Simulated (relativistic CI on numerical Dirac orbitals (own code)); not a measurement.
**Ds¹⁰⁺: computed level list**

These numbers are calculated, not measured: Dirac-Coulomb-Breit CI, KLI orbitals optimised for each configuration, model QED, unscaled Slater integrals (own radial code, finite nucleus).

Configuration list (outside the closed core [Xe] 4f14 5d10): 5f14 6s2 6p6, 5f14 6s2 6p5 6d, 5f14 6s2 6p5 6f, 5f13 6s2 6p6 6d, 5f14 6s 6p6 6d, 5f14 6s2 6p5 7s, 5f13 6s2 6p6 5g, 5f13 6s2 6p6 7s, 5f14 6s2 6p5 6g, 5f14 6s2 6p5 7p, 5f13 6s2 6p6 7p, 5f14 6s 6p6 6f. Double excitations out of closed p, d and f shells are left out; levels of such configurations are missing from the list, as are those of other unlisted configurations, and high levels can miss mixing partners.

| No. | Configuration | Term | J | E (cm⁻¹) | % | Landé g | jj configuration (%) |
| --- | --- | --- | --- | --- | --- | --- | --- |
| 1 | 5f14 6s2 6p6 | 1S | 0 | 0 | 100 |  | closed (100) |
| 2 | 5f14 6s2 6p5 6d | 3P° | 0 | 357250 | 100 |  | 6p3/2^3 6d3/2 (100) |
| 3 | 5f14 6s2 6p5 6d | 3P° | 1 | 368717 | 76 | 1.265 | 6p3/2^3 6d3/2 (90) |
| 4 | 5f14 6s2 6p5 6d | 3F° | 3 | 379217 | 57 | 1.077 | 6p3/2^3 6d3/2 (99) |
| 5 | 5f14 6s2 6p5 6d | 3D° | 2 | 382610 | 56 | 1.118 | 6p3/2^3 6d3/2 (97) |
| 6 | 5f14 6s2 6p5 6d | 3F° | 4 | 403200 | 99 | 1.250 | 6p3/2^3 6d5/2 (99) |
| 7 | 5f14 6s2 6p5 6d | 1D° | 2 | 410026 | 52 | 1.169 | 6p3/2^3 6d5/2 (96) |
| 8 | 5f14 6s2 6p5 6d | 3D° | 3 | 424778 | 67 | 1.226 | 6p3/2^3 6d5/2 (99) |
| 9 | 5f14 6s2 6p5 6d | 1P° | 1 | 459141 | 51 | 0.903 | 6p3/2^3 6d5/2 (81) |
| 10 | 5f13 6s2 6p6 6d | 3P° | 2 | 507125 | 70 | 1.402 | 5f7/2^7 6d3/2 (91) |
| 11 | 5f13 6s2 6p6 6d | 3H° | 5 | 515611 | 52 | 1.030 | 5f7/2^7 6d3/2 (99) |
| 12 | 5f13 6s2 6p6 6d | 3D° | 3 | 522351 | 43 | 1.164 | 5f7/2^7 6d3/2 (99) |
| 13 | 5f13 6s2 6p6 6d | 3G° | 4 | 525676 | 43 | 1.073 | 5f7/2^7 6d3/2 (99) |
| 14 | 5f14 6s2 6p5 7s | 3P° | 2 | 530111 | 93 | 1.477 | 6p3/2^3 7s (93) |
| 15 | 5f14 6s2 6p5 7s | 1P° | 1 | 537215 | 61 | 1.165 | 6p3/2^3 7s (93) |
| 16 | 5f13 6s2 6p6 6d | 3H° | 6 | 548368 | 100 | 1.166 | 5f7/2^7 6d5/2 (100) |
| 17 | 5f13 6s2 6p6 6d | 3P° | 1 | 548924 | 67 | 1.193 | 5f7/2^7 6d5/2 (58) |
| 18 | 5f13 6s2 6p6 6d | 1D° | 2 | 551680 | 43 | 1.095 | 5f7/2^7 6d5/2 (94) |
| 19 | 5f13 6s2 6p6 6d | 3H° | 4 | 555921 | 71 | 0.927 | 5f5/2^5 5f7/2^8 6d3/2 (70) |
| 20 | 5f13 6s2 6p6 6d | 3D° | 3 | 559282 | 48 | 1.142 | 5f7/2^7 6d5/2 (97) |
| 21 | 5f13 6s2 6p6 6d | 1G° | 4 | 560908 | 46 | 1.059 | 5f7/2^7 6d5/2 (70) |
| 22 | 5f13 6s2 6p6 6d | 3G° | 5 | 561463 | 83 | 1.165 | 5f7/2^7 6d5/2 (99) |
| 23 | 5f13 6s2 6p6 6d | 3F° | 2 | 562241 | 47 | 0.859 | 5f5/2^5 5f7/2^8 6d3/2 (98) |
| 24 | 5f13 6s2 6p6 6d | 3G° | 3 | 570787 | 61 | 0.850 | 5f5/2^5 5f7/2^8 6d3/2 (98) |
| 25 | 5f13 6s2 6p6 6d | 3P° | 0 | 581524 | 100 |  | 5f5/2^5 5f7/2^8 6d5/2 (100) |
| 26 | 5f13 6s2 6p6 6d | 1P° | 1 | 585372 | 56 | 0.864 | 5f5/2^5 5f7/2^8 6d3/2 (52) |
| 27 | 5f13 6s2 6p6 6d | 3D° | 1 | 592759 | 41 | 0.917 | 5f5/2^5 5f7/2^8 6d5/2 (79) |
| 28 | 5f13 6s2 6p6 6d | 3H° | 5 | 594177 | 48 | 1.034 | 5f5/2^5 5f7/2^8 6d5/2 (99) |
| 29 | 5f13 6s2 6p6 6d | 3D° | 2 | 597034 | 50 | 0.992 | 5f5/2^5 5f7/2^8 6d5/2 (99) |
| 30 | 5f13 6s2 6p6 6d | 3F° | 3 | 602124 | 47 | 1.005 | 5f5/2^5 5f7/2^8 6d5/2 (99) |
| 31 | 5f13 6s2 6p6 6d | 3G° | 4 | 604279 | 54 | 1.035 | 5f5/2^5 5f7/2^8 6d5/2 (99) |
| 32 | 5f14 6s2 6p5 7p | 3P | 1 | 640069 | 48 | 1.546 | 6p3/2^3 7p1/2 (99) |
| 33 | 5f14 6s2 6p5 7p | 3D | 2 | 642277 | 50 | 1.161 | 6p3/2^3 7p1/2 (100) |
| 34 | 5f13 6s2 6p6 7s | 3F° | 4 | 678055 | 100 | 1.249 | 5f7/2^7 7s (100) |
| 35 | 5f13 6s2 6p6 7s | 1F° | 3 | 679437 | 54 | 1.036 | 5f7/2^7 7s (100) |
| 36 | 5f13 6s2 6p6 7s | 3F° | 2 | 717687 | 50 | 0.716 | 5f5/2^5 5f7/2^8 7s (50) |
| 37 | 5f13 6s2 6p6 7s | 3F° | 3 | 721580 | 54 | 1.044 | 5f5/2^5 5f7/2^8 7s (99) |
| 38 | 5f13 6s2 6p6 7s | 3F° | 2 | 724068 | 50 | 0.718 | 6p1/2 6p3/2^4 6d3/2 (50) |
| 39 | 5f14 6s2 6p5 7p | 3D | 3 | 736607 | 99 | 1.333 | 6p3/2^3 7p3/2 (99) |
| 40 | 5f14 6s2 6p5 7p | 1P | 1 | 737522 | 57 | 1.297 | 6p3/2^3 7p3/2 (99) |
| 41 | 5f14 6s2 6p5 7p | 3P | 2 | 744768 | 67 | 1.336 | 6p3/2^3 7p3/2 (100) |
| 42 | 5f14 6s2 6p5 6d | 3P° | 2 | 757102 | 44 | 1.276 | 6p1/2 6p3/2^4 6d5/2 (99) |
| 43 | 5f14 6s2 6p5 6d | 1P° | 1 | 757331 | 45 | 0.854 | 6p1/2 6p3/2^4 6d3/2 (95) |
| 44 | 5f14 6s2 6p5 7p | 1S | 0 | 757626 | 63 |  | 6p3/2^3 7p3/2 (100) |
| 45 | 5f14 6s2 6p5 6d | 3F° | 3 | 761965 | 41 | 1.111 | 6p1/2 6p3/2^4 6d5/2 (99) |
| 46 | 5f13 6s2 6p6 7p | 3G | 4 | 789461 | 40 | 1.073 | 5f7/2^7 7p1/2 (92) |
| 47 | 5f13 6s2 6p6 7p | 3D | 3 | 790066 | 57 | 1.210 | 5f7/2^7 7p1/2 (99) |
| 48 | 5f14 6s2 6p5 6f | 3D | 1 | 792264 | 98 | 0.501 | 6p3/2^3 6f5/2 (98) |
| 49 | 5f14 6s2 6p5 6f | 3D | 2 | 799413 | 77 | 1.068 | 6p3/2^3 6f5/2 (64) |
| 50 | 5f14 6s2 6p5 6f | 3G | 5 | 804653 | 100 | 1.200 | 6p3/2^3 6f7/2 (100) |
| 51 | 5f14 6s2 6p5 6f | 3G | 4 | 804894 | 49 | 1.039 | 6p3/2^3 6f5/2 (92) |
| 52 | 5f14 6s2 6p5 6f | 3F | 3 | 808135 | 52 | 1.166 | 6p3/2^3 6f7/2 (58) |
| 53 | 5f14 6s2 6p5 6f | 1F | 3 | 811200 | 61 | 0.976 | 6p3/2^3 6f5/2 (58) |
| 54 | 5f14 6s2 6p5 6f | 3F | 4 | 815671 | 71 | 1.180 | 6p3/2^3 6f7/2 (100) |
| 55 | 5f14 6s2 6p5 6f | 1D | 2 | 818088 | 62 | 0.883 | 6p3/2^3 6f7/2 (64) |
| 56 | 5f13 6s2 6p6 7p | 3G | 3 | 832946 | 75 | 0.819 | 5f5/2^5 5f7/2^8 7p1/2 (99) |
| 57 | 5f13 6s2 6p6 7p | 3F | 2 | 834781 | 41 | 0.900 | 5f5/2^5 5f7/2^8 7p1/2 (99) |
| 58 | 5f14 6s2 6p5 7s | 3P° | 0 | 879050 | 100 |  | 6p1/2 6p3/2^4 7s (100) |
| 59 | 5f14 6s2 6p5 7s | 3P° | 1 | 881455 | 66 | 1.328 | 6p1/2 6p3/2^4 7s (100) |
| 60 | 5f13 6s2 6p6 7p | 3G | 5 | 887446 | 100 | 1.199 | 5f7/2^7 7p3/2 (100) |
| 61 | 5f13 6s2 6p6 7p | 1D | 2 | 887913 | 56 | 1.056 | 5f7/2^7 7p3/2 (100) |
| 62 | 5f13 6s2 6p6 7p | 1F | 3 | 890551 | 45 | 1.133 | 5f7/2^7 7p3/2 (100) |
| 63 | 5f13 6s2 6p6 7p | 3F | 4 | 892759 | 73 | 1.182 | 5f7/2^7 7p3/2 (100) |
| 64 | 5f13 6s2 6p6 7p | 3D | 1 | 927513 | 99 | 0.496 | 5f5/2^5 5f7/2^8 7p3/2 (99) |
| 65 | 5f13 6s2 6p6 7p | 3G | 4 | 931275 | 53 | 1.036 | 5f5/2^5 5f7/2^8 7p3/2 (100) |
| 66 | 5f13 6s2 6p6 7p | 3F | 2 | 933169 | 56 | 0.869 | 5f5/2^5 5f7/2^8 7p3/2 (100) |
| 67 | 5f13 6s2 6p6 7p | 3F | 3 | 935250 | 50 | 0.998 | 5f5/2^5 5f7/2^8 7p3/2 (100) |
| 68 | 5f14 6s2 6p5 7p | 3D | 1 | 990544 | 72 | 0.663 | 6p1/2 6p3/2^4 7p1/2 (98) |
| 69 | 5f14 6s2 6p5 7p | 3P | 0 | 1005477 | 63 |  | 6p1/2 6p3/2^4 7p1/2 (100) |
| 70 | 5f14 6s 6p6 6d | 3D | 1 | 1061969 | 98 | 0.499 | 6s 6d3/2 (98) |

Energies count from the lowest computed level; ° marks odd parity. Filled j subshells are mostly left out of the jj labels.

The mean weight of the leading LS term, summed over parents, in these 70 levels is 65 %, and that of the leading jj configuration (from the same eigenvectors) 92 %, so jj coupling describes them better and the LS labels are nominal.

At this charge transitions that keep the count of f electrons are usually good to a few per cent. Levels and lines within the n = 5 or 6 shells can be off by up to 10 % or somewhat more, and those that change n by about 2 %, since core polarisation is missing. Levels that differ in their count of f electrons can be misplaced by several ten thousand cm⁻¹, since the correlation energy of f electrons is missing or only estimated; rates across such gaps can be off by orders of magnitude.

LS names give the leading component of a level, which can be under half, so a name can repeat, a term be missing and a line seem to break the LS rules.

Time and hardware: the run behind this took 1.2 s (wall time) on one thread of Intel Xeon 6975P-C (Granite Rapids). The host was shared with other jobs.
